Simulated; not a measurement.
The numbers below are computed, except where a source is named.
Excited configurations of the mendelevium ion Md3+: one electron is placed in a higher orbital outside [Rn] 5f11. The ground configuration is [Rn] 5f12. Level of theory: non-relativistic Kohn-Sham, r2SCAN, spin-unpolarised, spherical densities, point nucleus; meta-GGA in the generalised Kohn-Sham scheme; relativity is left out, which matters for an element this heavy (a radial shooting solver on a logarithmic mesh with Libxc functionals). Excitation = E - E(ground); binding = E(ion) - E, where the ion is the core of charge +4; n* = 4/sqrt(2 binding) in atomic units, and the quantum defect is n - n*.

| outer orbital | excitation (eV) | binding (eV) | n* | eigenvalue (eV) | <r> (bohr) |
|---|---|---|---|---|---|
| 6d | 22.503 | 31.319 | 2.636 | -26.255 | 2.120 |
| 6f | 40.236 | 13.586 | 4.003 | -11.442 | 4.368 |
| 7s | 28.195 | 25.627 | 2.915 | -22.886 | 3.297 |
| 7p | 32.635 | 21.187 | 3.205 | -18.787 | 3.752 |
| 7d | 38.841 | 14.981 | 3.812 | -13.098 | 4.875 |
| 7f | 44.960 | 8.862 | 4.956 | -7.693 | 7.679 |

The Delta-SCF ionisation energy is 53.822 eV (NIST Atomic Spectra Database: 40.0 eV, semi-empirical). Self-interaction in the functional shifts the binding energies and quantum defects, so they are the method's values and not measured ones. Relativity is left out here, which matters for elements this heavy. Spin polarisation and multiplet splitting are left out, so open shells lie too high by an amount that depends on their filling.

Beside tabulated values, note that spin-unpolarised runs miss the spin-polarisation part of the exchange energy of open shells.

Timing: 8 timed runs behind this took 0.11 to 0.13 s of wall time each (median 0.12 s), on one thread (processor not recorded).
